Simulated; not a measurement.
The numbers below are computed, except where a source is named.
Species: Bk+. Configuration: [Rn] 5f9 7s1. Level of theory: scalar-relativistic Kohn-Sham, r2SCAN, spin-unpolarised, spherical densities, finite nucleus; meta-GGA in the generalised Kohn-Sham scheme; Fermi nuclear charge, rms radius 5.82 fm (estimated from 0.836 A^(1/3) + 0.57 fm) (a radial shooting solver on a logarithmic mesh with Libxc functionals).

Local quantities along the radius. ELF = 1/(1 + alpha^2) is the electron localisation function; alpha = (tau - tau_W)/tau_unif compares the Pauli kinetic energy density with that of the uniform gas. tau is taken from the large components.

```
   r/bohr * ELF (the largest magnitude, 1, reaches the edge; | marks zero)
0.0006062 |                                                      *
0.0008348 |                                                      *
  0.00115 |                                                      *
 0.001571 |                                                      *
 0.002163 |                                                      *
 0.002979 |                                                      *
 0.004102 |                                                      *
 0.005649 |                                                     *
 0.007779 |                                                  *
  0.01063 |                                       *
  0.01464 |                     *
  0.02016 |                   *
  0.02776 |                                 *
  0.03822 |                                        *
  0.05264 |                              *
  0.07249 |                  *
  0.09904 |                                 *
   0.1364 |                                  *
   0.1878 |                *
   0.2587 |                                   *
   0.3562 |                                 *
   0.4905 |                *
   0.6701 |                                  *
   0.9229 |                         *
    1.271 |                        *
     1.75 |                            *
     2.41 |            *
    3.319 |   *
    4.535 |            *
    6.245 |                       *
      8.6 |       *
```

On this mesh the ELF has minima near r = 0.017, 0.072, 0.19, 0.49, 1.1, 3.3 bohr, which separate the shells, and maxima near 0.038 (0.75), 0.12 (0.70), 0.30 (0.71), 0.67 (0.63), 1.5 (0.52), 6.2 (0.43).

The calculation behind this took 0.19 s on one thread (processor not recorded).
